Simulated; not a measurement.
All-electron atom: Bk3+ in [Rn] 5f6 6d1 7s1 (not the ground configuration).

All-electron calculation, non-relativistic Kohn-Sham, r2SCAN, spin-polarised, spherical densities, point nucleus; open shells are filled with parallel spins first (spin-orbit coupling, left out, can overturn this in heavy ions); meta-GGA in the generalised Kohn-Sham scheme; relativity is left out, which matters for an element this heavy. Program: a radial shooting solver on a logarithmic mesh with Libxc functionals.

Energy parts (Ry):
part                        energy
total                  -58204.1984
kinetic                 58193.2950
electron-nucleus      -137797.4049
Hartree                 22347.8027
exchange-correlation     -947.8912

Orbitals (lengths in bohr, moments of r in powers of bohr; <r^-3> diverges for s and p1/2):
| orbital | occ. | eigenvalue (Ry) | <r^2> | <r^-3> |
|---|---|---|---|---|
| 1s up | 1 | -8252.603 | 0.0003245 | - |
| 1s down | 1 | -8252.603 | 0.0003245 | - |
| 2s up | 1 | -1451.963 | 0.004962 | - |
| 2s down | 1 | -1451.956 | 0.004962 | - |
| 2p up | 3 | -1406.915 | 0.003639 | 33190 |
| 2p down | 3 | -1406.910 | 0.003639 | 33190 |
| 3s up | 1 | -375.5788 | 0.02963 | - |
| 3s down | 1 | -375.4438 | 0.02963 | - |
| 3p up | 3 | -353.3436 | 0.02697 | 7614 |
| 3p down | 3 | -353.2221 | 0.02697 | 7617 |
| 3d up | 5 | -311.8467 | 0.02032 | 1391 |
| 3d down | 5 | -311.7604 | 0.02031 | 1391 |
| 4s up | 1 | -100.2238 | 0.1303 | - |
| 4s down | 1 | -100.2048 | 0.1302 | - |
| 4p up | 3 | -89.71148 | 0.1301 | 2025 |
| 4p down | 3 | -89.68538 | 0.1301 | 2023 |
| 4d up | 5 | -70.09921 | 0.1276 | 341.9 |
| 4d down | 5 | -70.05412 | 0.1275 | 341.6 |
| 4f up | 7 | -42.88371 | 0.1163 | 90.56 |
| 4f down | 7 | -42.79153 | 0.1162 | 90.50 |
| 5s up | 1 | -24.67299 | 0.5354 | - |
| 5s down | 1 | -24.26954 | 0.5319 | - |
| 5p up | 3 | -20.43305 | 0.5773 | 500.4 |
| 5p down | 3 | -20.01094 | 0.5735 | 507.0 |
| 5d up | 5 | -12.92677 | 0.6948 | 72.66 |
| 5d down | 5 | -12.47389 | 0.6919 | 73.64 |
| 6s up | 1 | -5.51841 | 2.456 | - |
| 6s down | 1 | -5.26257 | 2.542 | - |
| 6p up | 3 | -4.21646 | 2.968 | 92.76 |
| 5f up | 6 | -4.06373 | 1.198 | 11.98 |
| 6p down | 3 | -3.99835 | 3.049 | 86.62 |
| 5f down | 0 | -3.61468 | 1.241 | 11.86 |
| 6d up | 1 | -2.24895 | 5.037 | 9.155 |
| 6d down | 0 | -2.04970 | 4.944 | 9.134 |
| 7s up | 1 | -1.74842 | 11.72 | - |

The highest occupied level is 7s up at -23.788 eV. The configuration is held as typed, so some empty levels lie below it. Virial ratio -V/T = 2.00019. The spin density at the nucleus is 22.33 e/bohr^3 (1s 0.09, 2s -0.45, 3s -2.15, 4s 1.45, 5s -6.82, 6s 7.73, 7s 22.48). Summed over all electrons, <r^2> = 62.85 bohr^2, which gives a Langevin (diamagnetic) susceptibility term of -49.8 x 10^-6 cm^3/mol.

The calculation behind this needed 0.33 s of wall time on one thread (processor not recorded).
